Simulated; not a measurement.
A set of 12 reactions (redistribution), with CCSD(T)/CBS values in kJ/mol:

```json
{"reaction": "`N[SiH](S)CCl` + `[CH3][GaH][SiH3]` → `N[SiH]([SiH3])CCl` + `[CH3][GaH][SH]`", "ΔE": "-14.7"}
{"reaction": "`[TeH]C1O[SiH2]1` + `F[SiH2]CS` → `F[SiH2]C[TeH]` + `SC1O[SiH2]1`", "ΔE": "-18.3"}
{"reaction": "`Cl[SiH2]Cl` + `C[SiH2]C[SiH2]O` → `C[SiH2][SiH](Cl)Cl` + `C[SiH2]O`", "ΔE": "2.7"}
{"reaction": "`[BH2][AlH][AlH][CH3]` + `C[S][GeH3]` → `[BH2][AlH][S]C` + `[CH3][AlH][GeH3]`", "ΔE": "-96.6"}
{"reaction": "`C=CS[SiH3]` + `C[N](C)[ZnH]` → `C=CS[SiH2]C` + `C[NH][ZnH]`", "ΔE": "-76.7"}
{"reaction": "`C#[C][Al]([F])[F]` + `CC(C)[NH][Ge]([Cl])([Cl])[Cl]` → `CC(C)[NH][Al]([F])[F]` + `C#[C][Ge]([Cl])([Cl])[Cl]`", "ΔE": "-9.8"}
{"reaction": "`BS` + `CC([SiH3])BCl` → `SBBCl` + `CC[SiH3]`", "ΔE": "35.4"}
{"reaction": "`[Cl][Hf]([Cl])([Cl])[SeH]` + `C[O][GeH]([F])[F]` → `[F][GeH]([F])[SeH]` + `C[O][Hf]([Cl])([Cl])[Cl]`", "ΔE": "-64.3"}
{"reaction": "`BSB(O)Cl` + `[OH][GeH3]` → `OB(O)Cl` + `B[S][GeH3]`", "ΔE": "-107.4"}
{"reaction": "`[CH3][Sc]([NH2])[NH2]` + `C[N](C)[Al]([OH])[OH]` → `C[N](C)[Sc]([NH2])[NH2]` + `[CH3][Al]([OH])[OH]`", "ΔE": "-42.0"}
{"reaction": "`[F][Al]1[CH2][SiH]1Cl` + `[CH3][GaH2]` → `Cl[SiH]1[CH2][AlH]1` + `[CH3][GaH][F]`", "ΔE": "73.9"}
{"reaction": "`[CH3][AlH][B](C)F` + `[SH][SnH3]` → `[CH3][AlH][SH]` + `C[B](F)[SnH3]`", "ΔE": "-98.4"}
```

Gas-phase electronic energies from the program, PBE0-D4/def2-TZVP geometries. CCSD(T)/CBS adds triple-zeta CCSD(T) − MP2 to the extrapolated MP2 energy (def2 sets, frozen cores). This one scheme is used for every species. DFT in def2-TZVPP. B3LYP here is the variant with VWN-RPA as its local correlation; programs differ in this. def2 core potentials past Kr. For Ga, Ge, Hf, Sc, Se, Sn, Te outer-core shells are correlated without core-valence functions, which leaves a few kJ/mol of doubt a bond. Scalar relativity is left out up to krypton. Each species was taken in one conformer, which may not be the lowest.

Q: Give the mean, mean absolute and largest difference (level minus CCSD(T)/CBS, kJ/mol) for: PBE-D4, r2SCAN-D4, B3LYP-D4, ωB97M-V, PBE, r2SCAN, PBE0, SCS-MP2/def2-TZVPP, CCSD/def2-TZVPP, HF/def2-QZVPP, MP2/def2-QZVPP, SCS-MP2/def2-QZVPP, HF/CBS(def2), MP2/CBS(def2). (Best estimate.)

A: Computed: 
| level | mean | mean absolute | largest |
| --- | --- | --- | --- |
| PBE-D4 | -2.3 | 6.2 | -15.5 |
| r2SCAN-D4 | -2.3 | 2.9 | -6.9 |
| B3LYP-D4 | -1.9 | 3.8 | -11.7 |
| ωB97M-V | -1.1 | 2.9 | -8.3 |
| PBE | -2.9 | 6.8 | -14.9 |
| r2SCAN | -2.5 | 3.1 | -7.1 |
| PBE0 | -2.6 | 5.0 | -9.8 |
| SCS-MP2/def2-TZVPP | 0.7 | 2.4 | -6.7 |
| CCSD/def2-TZVPP | -0.3 | 2.3 | -5.4 |
| HF/def2-QZVPP | 0.1 | 6.6 | 14.8 |
| MP2/def2-QZVPP | 0.3 | 3.3 | 7.2 |
| SCS-MP2/def2-QZVPP | 0.7 | 1.8 | 5.8 |
| HF/CBS(def2) | 0.1 | 6.6 | 14.9 |
| MP2/CBS(def2) | 0.1 | 3.3 | 6.9 |

The largest T1 diagnostic in the set is 0.015, for `C[NH][ZnH]` (customary mark 0.02).

CCSD(T)/CBS is a level of theory with its own doubt, and the functionals carry their triple-zeta basis error, so these figures describe this set and don't rank the functionals.

Wall times of runs on species here (5 to 16 atoms): PBE-D4/def2-TZVPP single point (48 runs), 0.4 to 15 s each on 2 to 5 threads, plus one NVIDIA H100 GPU for 4 of the runs; r2SCAN-D4/def2-TZVPP single point (48 runs), 0.75 to 19 s each on 2 to 5 threads, plus one NVIDIA H100 GPU for 4 of the runs; B97M-V/def2-TZVPP single point (39 runs), 1.1 to 29 s each on 2 to 5 threads, plus one NVIDIA H100 GPU for 2 of the runs; MP2/def2-QZVPP single point (42 runs), 3.4 to 43 s each on 2 to 5 threads, plus one NVIDIA H100 GPU for 6 of the runs; PBE0-D4/def2-TZVP relaxation (48 runs), 2.2 s to 3.7 min each on 2 to 5 threads, plus one NVIDIA H100 GPU for 6 of the runs; PBE0-D4/def2-TZVP vibrational analysis (38 runs), 8 s to 6.7 min each on 2 to 5 threads, plus one NVIDIA H100 GPU for 3 of the runs. They ran on various AMD EPYC, Arm Neoverse and Intel Xeon processors (where recorded). Some hosts and some GPUs were shared with other jobs. The program was a development build.
